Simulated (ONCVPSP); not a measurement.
**Plane-wave convergence, ONCV potential for Th**

* Element: Th
* Generator: ONCVPSP 4.0.1
* Type: optimised norm-conserving Vanderbilt (ONCV)
* Functional: PBEsol
* Relativity: scalar-relativistic
* Frozen core: [Xe] 4f14 5d10
* Valence charge: 12
* Reference configuration: 6s2 6p6 6d2 7s2
* Partial waves: 6s+7s: rc 1.95 bohr, ncon 4, nbas 8, qcut 4.9 1/bohr, 2 projectors; 6p: rc 3.15 bohr, ncon 4, nbas 7, qcut 3.6 1/bohr, 1 projector; 6d: rc 4.00 bohr, ncon 3, nbas 8, qcut 3.5 1/bohr, 1 projector; f scattering state at 0.07 Ha: rc 4.00 bohr, ncon 3, nbas 8, qcut 3.1 1/bohr, 2 projectors, debl 1 Ha
* Local potential: polynomial inside 1.55 bohr (lpopt 5, dvloc0 0 Ha)
* Core correction: Teter function, fcfact 4.75, rcfact 1.35

In the f channel the program set the typed energies aside and used -0.141, 0.859 Ha.

Q: For each optimised wave give the share of its norm inside rc, the residual kinetic energy above qcut (Ha) and the cutoffs (Ha) for errors of 10, 1, 0.1 and 0.01 mHa per electron.

A:

```csv
wave,norm inside rc,residual KE,10 mHa,1 mHa,0.1 mHa,0.01 mHa
6s,0.819,4.0e-04,8.6,11.2,28.0,47.1
7s,0.052,1.5e-04,7.3,10.2,12.5,29.6
6p,0.963,2.9e-06,3.4,4.5,5.3,6.1
6d,0.785,5.4e-07,2.9,3.9,4.7,5.3
f projector 1,0.984,3.5e-03,4.4,12.2,28.1,60.2
f projector 2,0.444,9.0e-02,16.8,29.8,59.0,not reached
```

The occupied waves need 11 Ha and 28 Ha for 1 and 0.1 mHa. The cutoffs count occupied waves only; projector 2 of the f channel, the hardest unoccupied one, needs 30 Ha at the loose tolerance. Note: ghosts flagged at negative energy: s at -30.9 eV, p at -5.5 eV; GHOST(+) flagged for f at 29.7 eV. A true bound ghost makes a file unfit for plane-wave use. 1 of 4 tests not solved or not reliable.

Timing: the ONCVPSP run behind this took 4.7 s (wall time) on one thread (processor not recorded).
